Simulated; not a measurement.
The same substitution along the group C, Si, Ge, Sn.

Calculated with an electronic-structure code (gas phase, PBE0-D4/def2-TZVP geometries, no zero-point term in ΔE). CCSD(T)/CBS is the MP2 limit (def2-TZVPP, def2-QZVPP) plus CCSD(T) − MP2 in def2-TZVPP, frozen cores. This one scheme is used for every species. DFT in def2-TZVPP. B3LYP here is the variant with VWN-RPA as its local correlation; programs differ in this. Elements past krypton have def2 core potentials. For Br, Ge, Sn outer-core shells are correlated without core-valence functions, which leaves a few kJ/mol of doubt a bond. Scalar relativity is left out up to krypton.

```
                                                      reaction  CCSD(T)/CBS(def2) (kJ/mol)
                      `FC(F)(F)Br` + HBr → `FC(F)(Br)Br` + H–F                          29
                `F[Si](F)(F)Br` + HBr → `F[Si](F)(Br)Br` + H–F                           ?
`[F][Ge]([F])([F])[Br]` + HBr → `[F][Ge]([F])([Br])[Br]` + H–F                         -21
`[F][Sn]([F])([F])[Br]` + HBr → `[F][Sn]([F])([Br])[Br]` + H–F                         -60
```

(1) Fill in the missing values. (Estimate.)

Largest T1 diagnostic: 0.013, for `[F][Sn]([F])([F])[Br]`.

Results:

(1) The calculation gave: `F[Si](F)(F)Br` + HBr → `F[Si](F)(Br)Br` + H–F: +56.8 kJ/mol.

Wall times of runs on species here (2 to 5 atoms): PBE0-D4/def2-TZVPP single point (10 runs), 0.15 to 4.7 s each; CCSD(T)/def2-TZVPP single point (10 runs), 0.25 s to 4.8 min each. They ran on 2 to 4 threads of various AMD EPYC, Arm Neoverse and Intel Xeon processors (where recorded). Some hosts were shared, and the program was a development build.
